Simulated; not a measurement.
Values are calculated unless marked as measured or tabulated.
Species: Bk I. Configuration: [Rn] 5f9 7s2 (the NIST ground configuration). Level of theory: Dirac Kohn-Sham, PBE, spin-unpolarised, spherical densities, point nucleus; open shells fill j = l - 1/2 first (a radial shooting solver on a logarithmic mesh with Libxc functionals).

Unscreened Slater integrals over Kohn-Sham orbitals (cm^-1). Large and small components are both included. Empty in this configuration: 7p1/2.

F0(5f7/2,5f7/2): 157790
F2(5f7/2,5f7/2): 75991
F4(5f7/2,5f7/2): 48962
F6(5f7/2,5f7/2): 35731
F0(5f7/2,7s1/2): 63304
G3(5f7/2,7s1/2): 3836.4
F0(5f7/2,5f5/2): 161050
F2(5f7/2,5f5/2): 77805
F4(5f7/2,5f5/2): 50204
G2(5f7/2,5f5/2): 77689
G4(5f7/2,5f5/2): 50146
G6(5f7/2,5f5/2): 36623
F0(5f7/2,6p3/2): 125490
F2(5f7/2,6p3/2): 54268
G2(5f7/2,6p3/2): 36453
G4(5f7/2,6p3/2): 26462
F0(5f7/2,7p1/2): 46911
G4(5f7/2,7p1/2): 1536.8
F0(7s1/2,7s1/2): 49723
F0(7s1/2,5f5/2): 63546
G3(7s1/2,5f5/2): 3426.7
F0(7s1/2,6p3/2): 61670
G1(7s1/2,6p3/2): 7080.4
F0(7s1/2,7p1/2): 40996
G1(7s1/2,7p1/2): 24614
F0(5f5/2,5f5/2): 164460
F2(5f5/2,5f5/2): 79791
F4(5f5/2,5f5/2): 51579
F0(5f5/2,6p3/2): 127090
F2(5f5/2,6p3/2): 54040
G2(5f5/2,6p3/2): 35022
G4(5f5/2,6p3/2): 25633
F0(5f5/2,7p1/2): 47015
G2(5f5/2,7p1/2): 1608.8
F0(6p3/2,6p3/2): 111720
F2(6p3/2,6p3/2): 60638
F0(6p3/2,7p1/2): 46176
G2(6p3/2,7p1/2): 2102.3
F0(7p1/2,7p1/2): 35914

Time and hardware: the run behind this took 0.25 s (wall time) on one thread (processor not recorded).
